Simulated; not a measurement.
Q: The berkelium ion Bk4+, configuration [Xe] 4f14 5d10 5f8 6s1 6p6 (not the ground configuration). All-electron calculation, scalar-relativistic Kohn-Sham, B86b exchange with PBE correlation, spin-polarised, spherical densities, point nucleus; open shells are filled with parallel spins first (spin-orbit coupling, left out, can overturn this in heavy ions). Program: a radial shooting solver on a logarithmic mesh with Libxc functionals. Some entries of the table are withheld. Estimate them.

orbital,occ.,eigenvalue (hartree),<1/r> (bohr^-1),r(max) (bohr)
1s up,1,-4866.613,136.2,0.007333
1s down,1,-4866.609,136.2,0.007333
2s up,1,-930.1374,32.08,0.04435
2s down,1,-930.1348,32.08,0.04435
2p up,3,-756.4894,25.86,0.03857
2p down,3,-756.4869,25.86,0.03857
3s up,1,-240.0093,11.75,0.1260
3s down,1,-239.9783,11.75,0.1260
3p up,3,-192.4581,10.02,0.1303
3p down,3,-192.4253,10.02,0.1303
3d up,5,-154.8327,9.236,0.1068
3d down,5,-154.8067,9.237,0.1068
4s up,1,-64.22977,5.142,0.2799
4s down,1,-64.20856,5.140,0.2800
4p up,3,-48.74754,4.448,0.3021
4p down,3,-48.72949,4.448,0.3021
4d up,5,-34.43001,4.016,0.3046
4d down,5,-34.40983,4.016,0.3047
4f up,7,-19.68230,3.677,0.2619
4f down,7,-19.65138,3.678,0.2620
5s up,1,-15.87656,2.355,0.5740
5s down,1,-15.78086,2.363,0.5733
5p up,3,-10.98592,2.011,0.6413
5p down,3,-10.86193,2.019,0.6400
5d up,5,-6.17620,1.685,0.7180
5d down,5,-6.02494,1.694,0.7154
6s up,1,-3.63465,1.026,1.198
6s down,0,-3.47459,1.014,1.203
6p up,3,-2.40874,0.8246,1.427
6p down,3,-2.28920,0.8048,1.444
5f up,7,-1.78571,1.173,(1)
5f down,1,-1.62399,1.162,(2)
6d up,0,-1.29508,0.5883,(3)
6d down,0,-1.23482,0.5655,(4)
7s up,0,-1.22146,0.4559,2.636
7s down,0,-1.18883,0.4477,2.685
7p up,0,-0.91259,0.3737,3.229
7p down,0,-0.88931,0.3671,3.298

A: 
(1) 5f up r(max) (bohr): 0.8869
(2) 5f down r(max) (bohr): 0.8821
(3) 6d up r(max) (bohr): 1.885
(4) 6d down r(max) (bohr): 1.935

Run time: the run behind this took 0.52 s on one thread of Arm Neoverse N1. The host was shared with other jobs.
